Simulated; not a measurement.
Cost and result for the atomization energy of CH$_{5}$FGaNO (`C[O][Ga]([NH2])[F]`) (10 atoms, 9 bonds).

Cartesian coordinates in Å:
```
C 0.7849 -1.4837 0.4637
O 1.0930 -0.5692 -0.5604
Ga 0.1332 0.8922 -0.8265
N -1.2561 1.4551 0.1739
F 0.6859 1.9059 -2.1348
H 0.6426 -0.9997 1.4387
H -0.1167 -2.0671 0.2374
H 1.6193 -2.1838 0.5599
H -1.7535 0.8325 0.7872
H -1.8326 2.2179 -0.1391
```

Charge 0, multiplicity 1. Correlated methods include outer-core shells of Ga, which these sets cover unevenly. Scalar relativity is left out up to krypton. The structure was optimised at the PBE0-D4/def2-TZVP level. It is one conformer, not always the lowest. Program: an electronic-structure code. All runs use 4 threads of an Arm Neoverse V2 on a shared host. Times are those of one run each, without the atoms' runs, and a repeat can differ threefold. Electronic energies, without spin–orbit coupling; frozen cores. CCSD(T)/CBS adds CCSD(T) − MP2 in def2-TZVPP to the MP2 limit, and its time is that of the two runs behind it. T1 = 0.013. With those shells the extrapolation isn't a true limit.

CCSD(T)/CBS is a level of theory with its own doubt, some kJ/mol a heavy atom from the limit and from the frozen cores, so smaller differences don't rank the functionals.

| level | functions | wall time | atomization (kcal/mol) | difference from CCSD(T)/CBS | per bond |
| --- | --- | --- | --- | --- | --- |
| revPBE-D4/def2-TZVPP | 242 | 1.6 s | 842.6 | -14.0 | -1.6 |
| BLYP-D4/def2-TZVPP | 242 | 1.6 s | 851.4 | -5.2 | -0.6 |
| PBE-D4/def2-TZVPP (with forces) | 242 | 2 s | 868.8 | 12.2 | 1.4 |
| PBE0-D4/def2-TZVPP | 242 | 2.5 s | 846.5 | -10.1 | -1.1 |
| BHLYP-D4/def2-TZVPP | 242 | 2.7 s | 816.1 | -40.5 | -4.5 |
| B2PLYP/def2-TZVPP | 242 | 4.5 s | 844.2 | -12.4 | -1.4 |
| r2SCANh-D4/def2-TZVPP | 242 | 4.7 s | 844.0 | -12.6 | -1.4 |
| PBE-QIDH/def2-TZVPP | 242 | 4.7 s | 844.1 | -12.5 | -1.4 |
| ωB97X-V/def2-TZVPP | 242 | 7 s | 855.6 | -1.0 | -0.1 |
| CCSD(T)/def2-SVP | 113 | 8 s | 801.4 | -55.2 | -6.1 |
| MP2/def2-QZVPP | 467 | 19 s | 869.1 | 12.5 | 1.4 |
| CCSD(T)/def2-TZVPP | 242 | 3.2 min | 833.7 | -22.9 | -2.6 |
| CCSD(T)/CBS(def2) | – | 3.5 min | 856.6 | 0.0 | 0.0 |

From r2SCAN to r2SCAN0 (25 % exact exchange), in def2-TZVPP and without D4, the atomization energy moves by −19.7 kcal/mol: exact exchange takes away binding that semilocal exchange gives to molecules. At CCSD(T), def2-SVP lies −55.2 kcal/mol from the extrapolated value and def2-TZVPP −23.0 kcal/mol: correlation converges slowly with the basis, and small sets miss more of it in the bonded molecule than in its fragments. Leaving LDA and LC-ωPBE aside and taking each functional with its dispersion term where it has one, the values spread over 52.7 kcal/mol, from BHLYP-D4 to PBE-D4. LDA lies +122.8 kcal/mol from PBE without D4, its usual overbinding.
